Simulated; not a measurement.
Cr, configuration [Ar] 3d5 4s1. Method: non-relativistic Kohn-Sham, r2SCAN, spin-unpolarised, spherical densities, point nucleus; meta-GGA in the generalised Kohn-Sham scheme; computed with a radial shooting solver on a logarithmic mesh with Libxc functionals.

Unscreened Slater integrals over Kohn-Sham orbitals (cm^-1).

integral    value
F0(3d,3d)  141880
F2(3d,3d)   61675
F4(3d,3d)   37705
F0(3d,4s)   70908
G2(3d,4s)   11344
F0(3d,3p)  167560
F2(3d,3p)   75474
G1(3d,3p)   93431
G3(3d,3p)   55746
F0(3d,3s)  171620
G2(3d,3s)   69754
F0(4s,4s)   56602
F0(4s,3p)   74068
G1(4s,3p)  3464.4
F0(4s,3s)   74348
G0(4s,3s)  2418.7
F0(3p,3p)  204760
F2(3p,3p)  102500
F0(3p,3s)  210750
G1(3p,3s)  139890
F0(3s,3s)  217330

Derived for the open shells (J is the average intra-shell exchange parameter used in DFT+U). 3d: Racah B = F2/49 - 5 F4/441 = 831.2 cm^-1, C = 35 F4/441 = 2992 cm^-1, C/B = 3.60, F4/F2 = 0.611, J = (F2 + F4)/14 = 7099 cm^-1.

Cost: the run behind this took 0.06 s of wall time on one thread (processor not recorded).
